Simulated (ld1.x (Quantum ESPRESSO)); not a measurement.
**Building the PAW potential for niobium (Nb) (revPBE, scalar-relativistic).**

ld1.x (Quantum ESPRESSO) 7.5 was run on this input:

```
&input
   title='Nb', zed=41., rel=1, dft='REVPBE', iswitch=3,
   config='[Kr] 4d3.5 5s0 5p0',
   nld=3, rlderiv=3.50, eminld=-3.0, emaxld=5.0, deld=0.02
 /
 &inputp
   pseudotype=3, lpaw=.true., tm=.true., lloc=-1, rcloc=3.05,
   nlcc=.true., new_core_ps=.true., rcore=1.70,
   which_augfun='BESSEL', rmatch_augfun=1.05,
   file_pseudopw='Nb.UPF', file_wfcaegen='ae.wfc', file_wfcncgen='nc.wfc', file_beta='beta', file_chi='chi', file_wfcusgen='us.wfc'
 /
6
5S  1  0   0.00   0.00  2.35  2.95  0.0
5S  1  0   0.00   0.60  2.35  2.95  0.0
5P  2  1   0.00   0.00  2.60  3.20  0.0
5P  2  1   0.00   0.45  2.60  3.20  0.0
4D  3  2   3.50   0.00  1.40  1.90  0.0
4D  3  2   0.00  -0.30  1.40  1.90  0.0
 &test
   configts(1)='4d3.5 5s0 5p0'
 /
```

Command:

```bash
ld1.x < Nb.in > Nb.out
```

Output (shortened: banner, matrices, multipoles, cross overlaps and the repeated all-electron block are left out):

```
Program LD1 v.7.5
     --------------------------- All-electron run ----------------------------

     Nb
     scalar relativistic calculation

     atomic number is 41.00
     dft =REVPBE   lsd =0 sic =0 latt =0  beta=0.20 tr2=1.0E-14
     Exchange-correlation= REVPBE
                           (   1   4   4   4   0   0   0)
     mesh =1227 r(mesh) = 100.62774 a.u. xmin = -7.00 dx = 0.01250
     1 Ry =  13.60569312 eV, c = 137.03599908

     n l     nl                  e(Ry)          e(Ha)          e(eV)
     1 0     1S 1( 2.00)     -1383.3326      -691.6663    -18821.1990
     2 0     2S 1( 2.00)      -194.2285       -97.1143     -2642.6136
     2 1     2P 1( 6.00)      -173.4979       -86.7489     -2360.5586
     3 0     3S 1( 2.00)       -33.1236       -16.5618      -450.6696
     3 1     3P 1( 6.00)       -26.3472       -13.1736      -358.4719
     4 0     4S 1( 2.00)        -5.1436        -2.5718       -69.9817
     4 1     4P 1( 6.00)        -3.3869        -1.6935       -46.0817
     3 2     3D 1(10.00)       -15.2785        -7.6392      -207.8741
     4 2     4D 1( 3.50)        -1.0194        -0.5097       -13.8700
     5 0     5S 1( 0.00)        -0.9451        -0.4726       -12.8592
     5 1     5P 1( 0.00)        -0.6428        -0.3214        -8.7452

     final scf error:  3.6E-15 reached in  24 iterations

     Etot =   -7638.718315 Ry,   -3819.359158 Ha, -103930.057254 eV

     Ekin =    7865.174744 Ry,    3932.587372 Ha,  107011.153929 eV
     Encl =  -18369.429084 Ry,   -9184.714542 Ha, -249928.814959 eV
     Eh   =    3102.740885 Ry,    1551.370442 Ha,   42214.940321 eV
     Exc  =    -237.204861 Ry,    -118.602430 Ha,   -3227.336544 eV

     normalization and overlap integrals

     s(1S/1S) =  1.000000  <r> =   0.0361  <r2> =    0.0018  r(max) =   0.0235
     s(2S/2S) =  1.000000  <r> =   0.1580  <r2> =    0.0294  r(max) =   0.1335
     s(2P/2P) =  1.000000  <r> =   0.1377  <r2> =    0.0232  r(max) =   0.1066
     s(3S/3S) =  1.000000  <r> =   0.4431  <r2> =    0.2250  r(max) =   0.3961
     s(3P/3P) =  1.000000  <r> =   0.4457  <r2> =    0.2313  r(max) =   0.3912
     s(4S/4S) =  1.000000  <r> =   1.1588  <r2> =    1.5223  r(max) =   1.0371
     s(4P/4P) =  1.000000  <r> =   1.2987  <r2> =    1.9337  r(max) =   1.1179
     s(3D/3D) =  1.000000  <r> =   0.4329  <r2> =    0.2260  r(max) =   0.3367
     s(4D/4D) =  1.000000  <r> =   1.9419  <r2> =    4.5584  r(max) =   1.4717
     s(5S/5S) =  1.000000  <r> =   3.2367  <r2> =   11.8230  r(max) =   2.8191
     s(5P/5P) =  1.000000  <r> =   4.0110  <r2> =   18.1539  r(max) =   3.4866

     ------------------------ End of All-electron run ------------------------

     --------------------- Generating PAW atomic setup --------------------

      Generating local potential from pseudized AE potential:
      Matching radius rcloc =   3.0500

      Local pseudo, rcloc= 3.039 Estimated cut-off energy=     2.50 Ry

      Computing core charge for nlcc:

       r > 1.71 : true rho core
      Core charge pseudized with two Bessel functions
      Integrated core pseudo-charge :  11.23
      Wfc-us  5S rcutus= 2.964  Estimated cut-off energy=     5.16 Ry
      Wfc-us  5S rcutus= 2.964  Estimated cut-off energy=     8.35 Ry
      Wfc-us  5P rcutus= 3.194  Estimated cut-off energy=     7.17 Ry
      Wfc-us  5P rcutus= 3.194  Estimated cut-off energy=     9.22 Ry
      Wfc-us  4D rcutus= 1.890  Estimated cut-off energy=    31.84 Ry
      Wfc-us  4D rcutus= 1.890  Estimated cut-off energy=    34.32 Ry

     Required augmentation: BESSEL   radius:    1.050000
     Suggested rho cutoff for augmentation:  90.03 Ry

     Estimated PAW energy = -242.044369 Ryd

     ------------------- End of pseudopotential generation -------------------

     Computing logarithmic derivative in   3.50853
     Computing logarithmic derivative in   3.50853
     Computing the partial wave expansion
     R is outside the sphere for l=    0 j= 0.00
     R is outside the sphere for l=    0 j= 0.00
     R is outside the sphere for l=    1 j= 0.00
     R is outside the sphere for l=    1 j= 0.00
     R is outside the sphere for l=    2 j= 0.00
     R is outside the sphere for l=    2 j= 0.00

     ---------------------- Testing the pseudopotential ----------------------

     Nb
     scalar relativistic calculation

     atomic number is 41.00   valence charge is  5.00
     dft = SLA  PW   REVX PBC   lsd =0 sic =0 latt =0  beta=0.20 tr2=1.0E-14
     mesh =1227 r(mesh) = 100.62774 xmin = -7.00 dx = 0.01250

     n l     nl             e AE (Ry)        e PS (Ry)    De AE-PS (Ry)
     3 2     4D   1( 3.50)       -1.01943       -1.01943        0.00000
     1 0     5S   1( 0.00)       -0.94514       -0.94514        0.00000
     2 1     5P   1( 0.00)       -0.64276       -0.64276        0.00000

     eps = 2.4E-16  iter =  3

     Etot =   -7638.718315 Ry,   -3819.359158 Ha, -103930.057254 eV
     Etotps =  -242.044370 Ry,    -121.022185 Ha,   -3293.181423 eV

     Ekin =      26.577058 Ry,      13.288529 Ha,     361.599292 eV
     Encl =     -37.164611 Ry,     -18.582306 Ha,    -505.650295 eV
     Ehrt =       5.748042 Ry,       2.874021 Ha,      78.206101 eV
     Ecxc =    -237.204859 Ry,    -118.602430 Ha,   -3227.336520 eV
     (Ecc =     -15.854758 Ry,      -7.927379 Ha,    -215.714973 eV)

     ---------------------- End of pseudopotential test ----------------------
```

Generation and configuration tests took about 2 s on one core of a shared server CPU.

Transferability test of the new file with ld1.x, input:

```
&input
   title='Nb', zed=41., rel=1, dft='REVPBE', iswitch=2,
   config='[Kr] 4d3.5 5s0 5p0'
 /
 &test
   file_pseudo='Nb.UPF', nconf=8,
   configts(1)='4d3.5 5s0 5p0',
   configts(2)='4d4 5s1 5p0',
   configts(3)='4d4 5s0 5p0',
   configts(4)='4d3 5s0 5p0',
   configts(5)='4d5 5s0 5p0',
   configts(6)='4d2 5s0 5p0',
   configts(7)='4d3 5s1 5p1',
   configts(8)='4d4 5s0.5 5p0'
 /
```

```bash
ld1.x < Nb.test.in > Nb.test.out
```

Pseudopotential blocks of its output, shortened (energy terms left out):

```
     ---------------------- Testing the pseudopotential ----------------------

     n l     nl             e AE (Ry)        e PS (Ry)    De AE-PS (Ry)
     3 2     4D   1( 3.50)       -1.01943       -1.01943        0.00000
     1 0     5S   1( 0.00)       -0.94514       -0.94514        0.00000
     2 1     5P   1( 0.00)       -0.64276       -0.64276        0.00000

     eps = 2.4E-16  iter =  3

     Etot =   -7638.718316 Ry,   -3819.359158 Ha, -103930.057254 eV
     Etotps =  -242.044370 Ry,    -121.022185 Ha,   -3293.181423 eV

     ---------------------- End of pseudopotential test ----------------------
```

The test run then stopped with an error in new_paw_hamiltonian: “negative rho”.
